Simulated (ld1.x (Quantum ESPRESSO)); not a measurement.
## molybdenum: PAW pseudisation with PBE, fully relativistic reference atom.

- Element: Mo (Z = 42)
- Generator: ld1.x (Quantum ESPRESSO) 7.5
- Type: PAW
- Functional: PBE
- Relativity: fully relativistic
- Frozen core: [Kr]
- Valence charge: 6
- Reference configuration: 4d5 5s0.75 5p0.25
- Partial waves: 5s (bound): rcut 3.05, rcutus 3.55 bohr; 5s channel at 1.65 Ry: rcut 3.05, rcutus 3.55 bohr; 5p (bound): rcut 3.00, rcutus 3.25 bohr; 5p channel at 2 Ry: rcut 3.00, rcutus 3.25 bohr; 4d (bound): rcut 1.65, rcutus 2.30 bohr; 4d channel at 2 Ry: rcut 1.65, rcutus 2.30 bohr
- Local potential: all-electron potential smoothed inside 1.80 bohr (lloc = -1)
- Core correction: a·sin(br)/r model core inside 2.20 bohr
- Augmentation charge: PSQ, inside the norm-conserving radii

Open shells are filled in proportion to 2j + 1 (rel_dist='average').

All-electron outer shells of the reference configuration (PBE, scalar-relativistic, ld1.x):

| shell | level (eV) | outermost node (bohr) | outermost maximum (bohr) |
| --- | --- | --- | --- |
| 4s | -64.71 | 0.51 | 0.99 |
| 4p | -38.85 | 0.52 | 1.08 |
| 5s | -4.33 | 1.34 | 2.93 |
| 4d | -4.10 | 0.53 | 1.38 |
| 5p | -1.25 | 1.54 | 4.11 |

(1) Does this generation succeed?

## Answers

(1) No. ld1.x (Quantum ESPRESSO) 7.5 stopped with "new_paw_hamiltonian: negative rho": the spherical valence density built from the smooth waves and the augmentation charge turned negative at some radius.

Run time: the run behind this lasted 0.23 s of wall time on one thread (processor not recorded).
